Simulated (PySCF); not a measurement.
Estimate the missing entries of this data sheet.

2-ethoxyethyl acetate, C6H12O3.
Structure used (PBE0-D3(BJ)/def2-SVP), in Å, numbered top down from 1:
```
atom  x, y, z in Å
C1    -3.372    0.966   -0.016
C2    -2.669   -0.368   -0.176
O3    -1.564   -0.298   -1.043
C4    -0.374    0.156   -0.465
C5     0.451   -1.017    0.042
O6     1.606   -0.570    0.741
C7     2.687   -0.271    0.002
C8     3.824    0.205    0.859
O9     2.716   -0.361   -1.197
H10   -2.725    1.711    0.473
H11   -4.279    0.857    0.598
H12   -3.663    1.362   -1.000
H13   -2.371   -0.766    0.814
H14   -3.357   -1.107   -0.616
H15    0.198    0.692   -1.238
H16   -0.553    0.863    0.367
H17   -0.125   -1.609    0.768
H18    0.743   -1.659   -0.801
H19    3.728   -0.151    1.891
H20    4.772   -0.123    0.415
H21    3.820    1.306    0.866
```

| property | level | value |
| --- | --- | --- |
| point group | PBE0-D3(BJ)/def2-SVP | C1 |
| rotational constants A, B, C | PBE0-D3(BJ)/def2-SVP | ? |
| dipole moment | PBE0/def2-SVPD | 3.07 D |
| HOMO energy | PBE0/def2-SVPD | ? |
| LUMO energy | PBE0/def2-SVPD | 0.14 eV |
| lowest singlet excitation | TDDFT PBE0/def2-SVPD | ? |
| strongest line among the 10 lowest singlet transitions | TDDFT PBE0/def2-SVPD | S9 at 8.18 eV (152 nm, f = 0.035) |
| lowest triplet excitation (Tamm–Dancoff) | TDA PBE0/def2-SVPD | 5.40 eV |
| static isotropic polarisability | PBE0/def2-SVPD | ? |
| vertical ionisation energy | ΔSCF PBE0/def2-SVPD | ? |
| electronic spatial extent ⟨r²⟩ about the centre of nuclear charge | PBE0/def2-SVPD | 1967 bohr² |
| 13C chemical shifts (computed TMS as zero) by class | GIAO PBE/pcSseg-1 | 170.1 (C7), 67.9 (C2), 65.8 (C4), 61.8 (C5), 20.8 (C8), 14.7 (C1) ppm |
| 1H chemical shifts (computed TMS as zero) by class | GIAO PBE/pcSseg-1 | 3.98 (H17/H18), 3.49 (H13/H14), 3.43 (H15/H16), 1.92 (H19/H20/H21), 1.06 (H10/H11/H12) ppm |
| isotropic shieldings of nuclei other than C and H, by class | GIAO PBE/pcSseg-1 | ? |

Electronic properties: PySCF, gas phase, density fitting. NMR classes are plain means over equivalent atoms (diastereotopic ones count apart unless rotation or inversion swaps them), as if these changed places fast; in this geometry the members of some classes differ.

(1) Give the static isotropic polarisability.

(2) Give the HOMO energy.

(3) Give the rotational constants A, B, C.

(4) The isotropic shieldings of nuclei other than C and H, by class?

(5) The lowest singlet excitation?

(6) The vertical ionisation energy?

Results:

(1) 86.4 au.

(2) -7.50 eV.

(3) 4.702, 0.610, 0.592 GHz.

(4) -98 (O9), 110 (O6), 292 (O3) ppm.

(5) 5.93 eV (209 nm, f = 0.001).

(6) 9.40 eV.

The rotational constants make it an asymmetric top with κ = (2B − A − C)/(A − C) = -0.99, nearer the prolate limit (−1). In wavenumbers S1 is 47900 cm⁻¹ (1 eV = 8065.54 cm⁻¹). No computed singlet falls in the visible range (750 to 380 nm, 1.65 to 3.26 eV); S1 lies 2.67 eV above its blue end.

One conformer stands for the species.

Wall-clock times with 21 atoms in the input: PBE/pcSseg-1 NMR shielding, 53 s; PBE0-D3(BJ)/def2-SVP geometry optimisation, 3.4 min; TDDFT PBE0/def2-SVPD, 5.4 min. They ran on one thread (processor not recorded). Each time covers all that its run computed.
